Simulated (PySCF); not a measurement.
Another site gives an ion 44641.28 eV lower (`O=[CH][GeH3]`) at the level PBE-D3(BJ)/def2-TZVP // TPSSh-D3(BJ)/def2-TZVP (PySCF).

Excitations are Tamm–Dancoff values on a coarser integration grid. The basis has no diffuse functions, so Rydberg states are missing or too high.

Z-matrix (Å, degrees):
```
S
C 1 1.7652
O 2 1.2062 1 126.62
H 2 1.1031 3 123.11 1 180.00
C 1 1.8103 2 100.38 4 -179.99
H 5 1.0885 1 109.23 2 -120.13
H 5 1.0885 6 110.27 1 120.12
H 5 1.0909 6 110.51 7 122.46
```
Charge 0, spin multiplicity 1.

**Question.** Estimate the brightest of the four lowest singlets (TDA), total energy, T1 excitation (TDA), dipole moment, S1–T1 gap (TDA), LUMO, S1 excitation (TDA) and HOMO–LUMO gap that TPSSh-D3(BJ)/def2-TZVP (PySCF) returns for this input.

**Answer.** 
```
Property                                            Value
-------------------------------------------  ------------
brightest of the four lowest singlets (TDA)       6.80 eV
total energy                                 -552.1381 Ha
T1 excitation (TDA)                               4.25 eV
dipole moment                                      1.62 D
S1–T1 gap (TDA)                                   0.59 eV
LUMO                                             -1.32 eV
S1 excitation (TDA)                               4.85 eV
HOMO–LUMO gap                                     5.61 eV
```
